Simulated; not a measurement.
Here is a job for the program: the cation TeCl3+ as a restricted open-shell triplet, at a fixed geometry and without relativity. The triplet is an excited state; the ground state is a closed-shell singlet.
Input:
```yaml
crystal:
  periodic: [false, false, false]
  atoms:
    - {symbol: Te, position_ang: [0.24251408, 0.09021167, 0.37458785]}
    - {symbol: Cl, position_ang: [2.09821989, -0.02188028, -1.22814728]}
    - {symbol: Cl, position_ang: [-1.70711670, -0.93683014, 1.45583415]}
    - {symbol: Cl, position_ang: [-1.13291096, 0.68276885, -1.37348501]}
basis:
  gaussian:
    orbitals: 3-21G.json
hamiltonian:
  xc: {name: SVWN5}
total_charge: 1
magnetization: {spin_polarized: false, initial_magnetization: 2}
```
The basis file holds 3-21G in the JSON format of the Basis Set Exchange.

### Question
What does this run give for the total energy and number of basis functions?

### Answer

| Quantity | Result |
|---|---|
| total energy | -7949.2958 Eh |
| number of basis functions | 72 |

### Question
Roughly what does it cost on one core?

### Answer
roughly 13 core-seconds.
